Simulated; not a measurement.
Ionisation of neutral curium, [Rn] 5f7 6d1 7s2, to [Rn] 5f7 7s2 as the strength of local exchange is varied. Method: Dirac Kohn-Sham, Slater X-alpha exchange (alpha = 2/3 is LDA exchange), no correlation, spin-unpolarised, spherical densities, point nucleus; open shells fill j = l - 1/2 first; computed with a radial shooting solver on a logarithmic mesh with Libxc functionals.

alpha  E(Cm) (hartree)  exchange (hartree)  IE (eV)  -e of the level emptied (eV)  <r> of it (bohr)
0.631      -31314.4450           -465.8365    4.397                 1.254 (6d3/2)             3.265
0.7        -31365.4276           -517.6538    4.938                 1.673 (6d3/2)             3.126
0.894      -31509.2330           -664.2615    6.610                 3.040 (6d3/2)             2.834
0.996      -31585.1152           -741.8864    7.574                 3.860 (6d3/2)             2.716
x          -31341.0338           -492.8502    4.675                 1.468 (6d3/2)             3.189

Which alpha was used in the last row?

Answer. alpha = 0.667. NIST Atomic Spectra Database: 5.992 eV (measured). The Delta-SCF value meets it near alpha = 0.82. Spin polarisation and multiplet splitting are left out, so open shells lie too high by an amount that depends on their filling.

Beside tabulated values, note that spin-unpolarised runs miss the spin-polarisation part of the exchange energy of open shells.

Cost: 10 timed runs behind this took 0.16 to 0.18 s of wall time each (median 0.17 s), on one thread (processor not recorded).
